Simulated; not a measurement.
Reactions of C3H8OS, SMILES `OCCCS`.

Computed with an electronic-structure code on PBE0-D4/def2-TZVP structures; ΔE is electronic, products minus reactants. CCSD(T)/CBS is the MP2 limit (def2-TZVPP, def2-QZVPP) plus CCSD(T) − MP2 in def2-TZVPP, frozen cores. This one scheme is used for every species. DFT in def2-TZVPP. For Se outer-core shells are correlated without core-valence functions, which leaves a few kJ/mol of doubt a bond. Scalar relativity is left out up to krypton. Each species was taken in one conformer, which may not be the lowest. Close contacts that the SMILES don't draw, and that count in the energies: S···Al 2.54 Å in `[AlH2][O]CS`.

```
                                      reaction  CCSD(T)/CBS(def2) (kJ/mol)
                `OCCCS` + NH₃ → `NCCS` + CH₃OH                          43
`OCCCS` + `[OH][AlH2]` → `[AlH2][O]CS` + `CCO`                          31
   `OCCCS` + `CC[SiH3]` → `OCCC[SiH3]` + `CCS`                           ?
              `OCCCS` + `CF` → `OCCCF` + CH₃SH                         -11
                 `OCCCS` + H–F → `OCCCF` + H₂S                          33
              `OCCCS` + `BO` → `BOCCS` + CH₃OH                          49
   `OCCCS` + `CC[SiH3]` → `CC[SiH2]CS` + `CCO`                           ?
              `OCCCS` + `BO` → `BOCCO` + CH₃SH                          46
        `OCCCS` + `C[SeH]` → `C[Se]CO` + `CCS`                           ?
```

Question: Fill in the missing values. (Estimate.)

Answer: Computed: `OCCCS` + `CC[SiH3]` → `OCCC[SiH3]` + `CCS`: -2.8 kJ/mol; `OCCCS` + `CC[SiH3]` → `CC[SiH2]CS` + `CCO`: -36.7 kJ/mol; `OCCCS` + `C[SeH]` → `C[Se]CO` + `CCS`: -7.6 kJ/mol.

Largest T1 diagnostic: 0.014, for `BO`.

Wall times of runs on species here (2 to 15 atoms): PBE0-D4/def2-TZVPP single point (21 runs), 0.15 to 4.5 s each on 2 to 4 threads, plus one NVIDIA H100 GPU for one of the runs; PBE0-D4/def2-TZVP vibrational analysis (15 runs), 1.2 s to 3.9 min each on 2 to 4 threads. They ran on various AMD EPYC, Arm Neoverse and Intel Xeon processors (where recorded). Some hosts and some GPUs were shared with other jobs. The program was a development build.
